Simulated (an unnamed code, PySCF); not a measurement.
CH6AlOP, SMILES [CH3][Al]([OH])[PH2]. Atoms are numbered in the order given.

```xyz
10

Al     0.3801    -0.2977     0.2740
C      2.2279    -0.5588    -0.2698
H      2.2985    -1.2991    -1.0861
H      2.8427    -0.9317     0.5655
H      2.6888     0.3687    -0.6494
O     -0.1022    -1.0199     1.7459
H     -0.9723    -0.9951     2.1520
P     -1.1202     1.0412    -0.9280
H     -2.2036     0.1161    -0.7957
H     -0.6878     0.5086    -2.1835
```

Geometry: r2SCAN-D4/def2-SVP. Other conformers were not sampled.

Two levels are set side by side: PBE-D3(BJ)/def2-SVP (unnamed code) and r2SCAN-D4/def2-SVP (unnamed code). Each level has its own optimised geometry; the coordinates shown are those of the second. Frequencies come from the Hessian of PySCF at each geometry. Differences are taken from unrounded values.

```
quantity                            r2SCAN-D4  PBE-D3(BJ)  PBE-D3(BJ) minus r2SCAN-D4
----------------------------------  ---------  ----------  --------------------------
mean bond length (Å)                    1.459       1.469                       0.011
bond Al1–C2 (Å)                         1.944       1.955                       0.012
bond Al1–O6 (Å)                         1.709       1.726                       0.017
bond Al1–P8 (Å)                         2.343       2.357                       0.014
bond C2–H3 (Å)                          1.104       1.111                       0.007
bond C2–H4 (Å)                          1.102       1.109                       0.007
bond C2–H5 (Å)                          1.103       1.110                       0.007
bond O6–H7 (Å)                          0.961       0.970                       0.009
bond P8–H9 (Å)                          1.431       1.443                       0.012
bond P8–H10 (Å)                         1.431       1.443                       0.012
highest harmonic wavenumber (cm⁻¹)       3941        3813                        -129
mean harmonic wavenumber (cm⁻¹)          1206        1178                         -28
zero-point energy (kcal/mol)            41.37       40.40                       -0.97
```
